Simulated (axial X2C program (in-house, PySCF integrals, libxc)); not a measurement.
## CaRa⁺: from the spin-free to the two-component result

Computed with an in-house relativistic program for diatomic molecules. Spin-free means the one-electron spin-free X2C Hamiltonian; two-component (2c) means X2C with spin–orbit coupling and atomic mean-field two-electron Coulomb and Gaunt terms, so the difference of the two also holds small scalar two-electron terms. Basis: Ra dyall-v2z [13s15p10d5f], Ca dyall-v2z [9s9p3d] (cores contracted in-house); Gaussian nuclei, density fitting, unrestricted open shells. Masses: Ra 226.025 u, Ca 39.963 u.

Spin-free state: M_S = 1/2, Λ = 0 (beyond evenly filled blocks: σα); fragments Ra+ + Ca.

```json
{"level": "PBE0", "Re (Å)": "4.354", "ωe (cm⁻¹)": "82.3", "De (eV)": "0.750", "μ (D)": "4.45"}
{"level": "HF", "Re (Å)": "4.647", "ωe (cm⁻¹)": "73.1", "De (eV)": "0.562", "μ (D)": "4.56"}
{"level": "PBEsol", "Re (Å)": "4.296", "ωe (cm⁻¹)": "83.4", "De (eV)": "0.837", "μ (D)": "4.61"}
{"level": "BHandHLYP", "Re (Å)": "4.447", "ωe (cm⁻¹)": "75.0", "De (eV)": "0.592", "μ (D)": "4.58"}
```

Dipoles are positive if Ca is the positive end and refer to the centre of mass.

Two-component determinant lowest at the distance of the search:

Ω = 1/2 (⟨Sz⟩ = 0.50, ⟨Lz⟩ = 0.00 at PBE0); fragments Ra+ + Ca.

| level | Re (Å) | ωe (cm⁻¹) | De (eV) | μ (D) |
| --- | --- | --- | --- | --- |
| PBE0 | 4.344 | 82.8 | 0.761 | 4.52 |
| HF | 4.634 | 73.5 | 0.572 | 4.67 |
| PBEsol | 4.286 | 83.9 | 0.849 | 4.68 |
| BHandHLYP | 4.436 | 75.5 | 0.601 | 4.65 |

Task: From the two tables, how do the constants change at the PBE0 level (2c against spin-free)?

Result: At the PBE0 level Re drops by 0.010 Å and ωe increases by 0.5 cm⁻¹; De changes by 0.011 eV.

The state is a single determinant with fixed occupations, the lowest that a limited PBE0 search found. De is counted from the lowest determinant-based energies of the atoms at the same level, without counterpoise correction. Density functionals use the spin component along the axis (collinear). The determinant is spin-polarised beyond a pure state at some levels (its spin-free form has ⟨S²⟩ too high), which makes Re and μ there less reliable.

Cost: 8 timed runs behind this (inputs of 2 atoms) took 5.5 to 19 s of wall time each (median 10 s), on one thread of Arm Neoverse N1. The hosts were shared with other jobs, which can slow a run.
